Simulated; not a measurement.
The gradient vanishes at this geometry of Si(Me)4 (point group C3v).

```xyz
17

C     -0.3846    -1.1914    -1.3991
Si    -0.0008    -0.0001     0.0008
C      0.0046     1.7562    -0.6638
C     -1.3094    -0.1645     1.3520
C      1.6921    -0.4000     0.7082
H     -1.3658    -0.9834    -1.8352
H     -0.3920    -2.2260    -1.0446
H      0.3575    -1.1187    -2.1988
H      0.7540     1.8825    -1.4500
H      0.2285     2.4761     0.1285
H     -0.9691     2.0202    -1.0861
H     -2.0601    -0.9149     1.0912
H     -0.8642    -0.4631     2.3045
H     -1.8335     0.7803     1.5167
H      1.7232    -1.4197     1.1023
H      2.4724    -0.3133    -0.0529
H      1.9476     0.2795     1.5261
```
Charge 0, spin multiplicity 1.

Question: Is this stationary point a minimum or a saddle point for PBE0/def2-TZVP, restricted as run? Give the evidence from the Hessian.

Answer: First-order saddle, 155i cm⁻¹. Modes (cm⁻¹): 155i, 157, 174, 174, 186, 186, 232, 237, 237, 592, 669, 690, 690, 700, 700, 701, 810, 810, 875, 876, 876, 1271, 1271, 1274, 1284, 1443, 1445, 1445, 1455, 1455, 1458, 1458, 1464, 3041, 3041, 3042, 3048, 3122, 3123, 3123, 3124, 3124, 3127, 3129, 3129. The lowest imaginary mode moves mainly H12, H14, H13. Stepping along it and relaxing lowers the energy by 1.41 kcal/mol: the bonds are kept (that point against this one: another conformation, C–Si–C–H torsions 60° against 0/60°), and the point group is then Td (minimum).
